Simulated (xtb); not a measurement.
xtb input (GFN1-xTB):

```bash
xtb mol.xyz --gfn 1 --sp --chrg -1 --uhf 0
```
mol.xyz:
```
17

C      2.34511856    -0.42170586    -0.48687500
C      1.64385616    -0.31529407     0.85498724
C      0.32019314    -0.07181899     0.86782079
C     -0.68022660     0.13160930    -0.26943835
C     -1.32603922     1.52110479    -0.19735863
C     -1.76861814    -0.94923654    -0.24983614
H      1.74922456    -0.28796447    -1.42268860
H      3.16394648     0.30901746    -0.53924766
H      2.83501348    -1.40134969    -0.57429745
H     -0.19683913     0.00596693     1.84031705
H     -0.15686972     0.05810829    -1.22769936
H     -2.08378978     1.67539524    -0.97825868
H     -1.81510679     1.65927250     0.77387811
H     -0.56636226     2.29972970    -0.29268399
H     -2.52674692    -0.79907505    -1.03122811
H     -1.32543283    -1.93841858    -0.38216476
H     -2.28274061    -0.94863425     0.71827406
```

Output:

```
           -------------------------------------------------
          |                Calculation Setup                |
           -------------------------------------------------

           -------------------------------------------------
          |                 G F N 1 - x T B                 |
           -------------------------------------------------

        Reference                      10.1021/acs.jctc.7b00118
      * Hamiltonian:
        H0-scaling (s, p, d)           1.850000    2.250000    2.000000
        zeta-weighting                 0.000000
      * Dispersion:
        s8                             2.400000
        a1                             0.630000
        a2                             5.000000
        s9                             0.000000
      * Repulsion:
        kExp                           1.500000
        rExp                           1.000000
      * Coulomb:
        alpha                          2.000000
        third order                    atomic
        anisotropic                    false
      * Halogen bond correction:
        rad-scale                      1.300000
        damping                        0.440000

          ...................................................
          :                      SETUP                      :
          :.................................................:
          :  # basis functions                  46          :
          :  # atomic orbitals                  46          :
          :  # shells                           34          :
          :  # electrons                        36          :
          :  # halogen bonds                     0          :
          :  max. iterations                   250          :
          :  Hamiltonian                  GFN1-xTB          :
          :  restarted?                      false          :
          :  GBSA solvation                  false          :
          :  PC potential                    false          :
          :  electronic temp.          300.0000000     K    :
          :  accuracy                    1.0000000          :
          :  -> integral cutoff          0.2500000E+02      :
          :  -> integral neglect         0.1000000E-07      :
          :  -> SCF convergence          0.1000000E-05 Eh   :
          :  -> wf. convergence          0.2000000E-04 e    :
          :  Broyden damping             0.4000000          :
          :  net charge                         -1          :
          :  unpaired electrons                  0          :
          ...................................................

 iter      E             dE          RMSdq      gap      omega  full diag
   1    -18.9529898 -0.189530E+02  0.839E+00    3.73       0.0  T
   2    -18.9933925 -0.404027E-01  0.505E+00    3.39       1.0  T
   3    -18.9945339 -0.114140E-02  0.807E-01    3.29       1.0  T
   4    -18.9964155 -0.188154E-02  0.158E-01    3.27       1.0  T
   5    -18.9965416 -0.126123E-03  0.151E-02    3.29       1.6  T
   6    -18.9965429 -0.129785E-05  0.409E-03    3.29       5.9  T
   7    -18.9965430 -0.997978E-07  0.694E-04    3.29      35.0  T
   8    -18.9965430 -0.317248E-08  0.123E-04    3.30     196.6  T
   9    -18.9965430 -0.835385E-10  0.231E-05    3.30    1050.7  T

   *** convergence criteria satisfied after 9 iterations ***

         #    Occupation            Energy/Eh            Energy/eV
      -------------------------------------------------------------
         1        2.0000           -0.4825333             -13.1304
       ...           ...                  ...                  ...
        12        2.0000           -0.3107885              -8.4570
        13        2.0000           -0.3023236              -8.2266
        14        2.0000           -0.2876268              -7.8267
        15        2.0000           -0.2759440              -7.5088
        16        2.0000           -0.2342721              -6.3749
        17        2.0000           -0.1667807              -4.5383
        18        2.0000           -0.1095803              -2.9818 (HOMO)
        19                          0.0115117               0.3132 (LUMO)
        20                          0.0276874               0.7534
        21                          0.0433241               1.1789
        22                          0.0629141               1.7120
        23                          0.0754660               2.0535
       ...                                ...                  ...
        46                          0.8124433              22.1077
      -------------------------------------------------------------
                  HL-Gap            0.1210920 Eh            3.2951 eV
             Fermi-level           -0.0490343 Eh           -1.3343 eV

 SCC (total)                   0 d,  0 h,  0 min,  0.013 sec
 SCC setup                      ...        0 min,  0.000 sec (  0.767%)
 Dispersion                     ...        0 min,  0.000 sec (  0.564%)
 classical contributions        ...        0 min,  0.000 sec (  0.230%)
 integral evaluation            ...        0 min,  0.003 sec ( 24.187%)
 iterations                     ...        0 min,  0.003 sec ( 21.871%)
 molecular gradient             ...        0 min,  0.007 sec ( 51.239%)
 printout                       ...        0 min,  0.000 sec (  1.013%)

         :::::::::::::::::::::::::::::::::::::::::::::::::::::
         ::                     SUMMARY                     ::
         :::::::::::::::::::::::::::::::::::::::::::::::::::::
         :: total energy             -18.739562233685 Eh    ::
         :: gradient norm              0.029857207607 Eh/a0 ::
         :: HOMO-LUMO gap              3.295079733777 eV    ::
         ::.................................................::
         :: SCC energy               -18.996543004960 Eh    ::
         :: -> electrostatic           0.116097682914 Eh    ::
         :: repulsion energy           0.263201081528 Eh    ::
         :: dispersion energy         -0.006220310253 Eh    ::
         :: halogen bond corr.         0.000000000000 Eh    ::
         :: add. restraining           0.000000000000 Eh    ::
         :: total charge              -1.000000000000 e     ::
         :::::::::::::::::::::::::::::::::::::::::::::::::::::

           -------------------------------------------------
          |                Property Printout                |
           -------------------------------------------------

    * Orbital Energies and Occupations

         #    Occupation            Energy/Eh            Energy/eV
      -------------------------------------------------------------
         1        2.0000           -0.4825333             -13.1304
       ...           ...                  ...                  ...
         6        2.0000           -0.3783692             -10.2960
         7        2.0000           -0.3600856              -9.7984
         8        2.0000           -0.3593228              -9.7777
         9        2.0000           -0.3506058              -9.5405
        10        2.0000           -0.3213442              -8.7442
        11        2.0000           -0.3111268              -8.4662
        12        2.0000           -0.3107885              -8.4570
        13        2.0000           -0.3023236              -8.2266
        14        2.0000           -0.2876268              -7.8267
        15        2.0000           -0.2759440              -7.5088
        16        2.0000           -0.2342721              -6.3749
        17        2.0000           -0.1667807              -4.5383
        18        2.0000           -0.1095803              -2.9818 (HOMO)
        19                          0.0115117               0.3132 (LUMO)
        20                          0.0276874               0.7534
        21                          0.0433241               1.1789
        22                          0.0629141               1.7120
        23                          0.0754660               2.0535
        24                          0.0872503               2.3742
        25                          0.1042402               2.8365
        26                          0.1069372               2.9099
        27                          0.1111935               3.0257
        28                          0.1416996               3.8558
        29                          0.1472783               4.0076
       ...                                ...                  ...
        46                          0.8124433              22.1077
      -------------------------------------------------------------
                  HL-Gap            0.1210920 Eh            3.2951 eV
             Fermi-level           -0.0490343 Eh           -1.3343 eV

  Mulliken/CM5 charges         n(s)   n(p)   n(d)
     1C    -0.02706 -0.16642   0.992  3.035  0.000
     2C    -0.47511 -0.48931   1.338  3.137  0.000
     3C    -0.08701 -0.14125   1.041  3.046  0.000
     4C    -0.00443 -0.07523   1.048  2.957  0.000
     5C    -0.08460 -0.23193   1.009  3.076  0.000
     6C    -0.08455 -0.23187   1.009  3.076  0.000
     7H    -0.04477  0.00423   1.045  0.000  0.000
     8H    -0.04920  0.00131   1.049  0.000  0.000
     9H    -0.04878  0.00173   1.049  0.000  0.000
    10H    -0.06949 -0.01464   1.069  0.000  0.000
    11H     0.00002  0.05963   1.000  0.000  0.000
    12H    -0.01832  0.03239   1.018  0.000  0.000
    13H    -0.00108  0.05079   1.001  0.000  0.000
    14H     0.00685  0.05867   0.993  0.000  0.000
    15H    -0.01836  0.03233   1.018  0.000  0.000
    16H     0.00701  0.05883   0.993  0.000  0.000
    17H    -0.00113  0.05075   1.001  0.000  0.000

Wiberg/Mayer (AO) data.
largest (>0.10) Wiberg bond orders for each atom

 ---------------------------------------------------------------------------
     #   Z sym  total        # sym  WBO       # sym  WBO       # sym  WBO
 ---------------------------------------------------------------------------
     1   6 C    3.971 --     2 C    1.019     8 H    0.978     9 H    0.978
                             7 H    0.959
     2   6 C    3.148 --     3 C    1.929     1 C    1.019
     3   6 C    3.937 --     2 C    1.929    10 H    0.966     4 C    0.952
     4   6 C    3.962 --     5 C    0.993     6 C    0.993    11 H    0.965
                             3 C    0.952
     5   6 C    3.991 --     4 C    0.993    13 H    0.987    14 H    0.987
                            12 H    0.987
     6   6 C    3.991 --     4 C    0.993    17 H    0.987    16 H    0.987
                            15 H    0.987
     7   1 H    1.009 --     1 C    0.959
     8   1 H    1.044 --     1 C    0.978
     9   1 H    1.044 --     1 C    0.978
    10   1 H    1.026 --     3 C    0.966
    11   1 H    1.019 --     4 C    0.965
    12   1 H    1.010 --     5 C    0.987
    13   1 H    1.015 --     5 C    0.987
    14   1 H    1.018 --     5 C    0.987
    15   1 H    1.010 --     6 C    0.987
    16   1 H    1.018 --     6 C    0.987
    17   1 H    1.015 --     6 C    0.987
 ---------------------------------------------------------------------------

Topologies differ in total number of bonds
Writing topology from bond orders to xtbtopo.mol

 dipole moment from electron density (au)
     X       Y       Z
  -2.2829   0.4436  -1.5816  total (Debye):    7.149

           -------------------------------------------------
          | TOTAL ENERGY              -18.739562233685 Eh   |
          | GRADIENT NORM               0.029857207607 Eh/α |
          | HOMO-LUMO GAP               3.295079733777 eV   |
           -------------------------------------------------

------------------------------------------------------------------------
------------------------------------------------------------------------
 total:
Note: The following floating-point exceptions are signalling: IEEE_DENORMAL
normal termination of xtb
 SCF:
```

It need not be the lowest isomer of its formula. Whether it binds its extra electron was not tested at this geometry.
